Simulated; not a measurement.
## A barrier at the coupled-cluster level

Start structure (Si2H7ClO, singlet), relaxed at PBE0-D4/def2-TZVP:

```xyz
11
angstrom
Si -0.4105 -0.4199 -1.8578
H 1.0460 -0.5061 -2.0988
H -0.9247 -1.5658 -1.0810
H -0.7985 0.8782 -1.2636
Cl -1.3149 -0.5042 -3.7175
H 1.8165 -0.2371 0.6091
O 0.8627 -0.3043 0.6742
Si 0.1095 0.4946 1.9149
H 0.3174 1.9633 1.8136
H -1.3269 0.1691 1.7758
H 0.6232 0.0320 3.2312
```

The step: SiH₃Cl ([SiH3][Cl]) + SiH₄O ([OH][SiH3]) → Si₂H₅ClO ([SiH3][O][SiH2][Cl]) + H₂; bonds formed: Si1–O7, H2–H6; bonds broken: Si1–H2, H6–O7. Program: an electronic-structure code. Basis: def2-TZVPP and def2-QZVPP. Cores are frozen in the correlated methods. Extrapolation: Hartree–Fock as exp(−7.88 √X), correlation as X^−2.97. Energies below are by CCSD(T) at an estimated basis limit (MP2 extrapolated from triple and quadruple zeta, plus CCSD(T) − MP2 in triple zeta).

Question: What are the electronic barrier and the energy of the step, from the start structure to the end structure? (Judge from chemistry; the value comes from the calculation.)

Answer: By the calculation: Barrier 1.655 eV; step energy -0.957 eV (downhill); reverse barrier, their difference, 2.612 eV. Barrier and step energy count from the start structure, the reverse barrier from the end structure.

The saddle point: One imaginary mode of 1253i cm⁻¹.
| pair | start (Å) | saddle (Å) | end (Å) |
| --- | --- | --- | --- |
| Si1–O7 | 2.84 | 1.85 | 1.62 |
| H2–H6 | 2.83 | 1.13 | 0.75 |
| Si1–H2 | 1.48 | 1.69 | 3.41 |
| H6–O7 | 0.96 | 1.13 | 3.49 |

Zero-point energy (harmonic, PBE0-D4): ZPE is 1.795 eV at the start and 1.710 eV at the saddle, so the barrier goes from 1.655 to 1.571 eV.

The T1 diagnostic stays at or below 0.012.

Labels in which every atom is bracketed show which atoms are joined, not bond orders.

For scale, one of the runs: CCSD(T)/def2-TZVPP, 255 basis functions, launched by `dft run in.yaml --threads 4 --pin off --events-out ev --progress --plain --max-ram 9574MiB`. The run took 91 s on 4 CPU threads of an Arm Neoverse V2 (shared host), with 5.2 GiB of host memory at its peak.
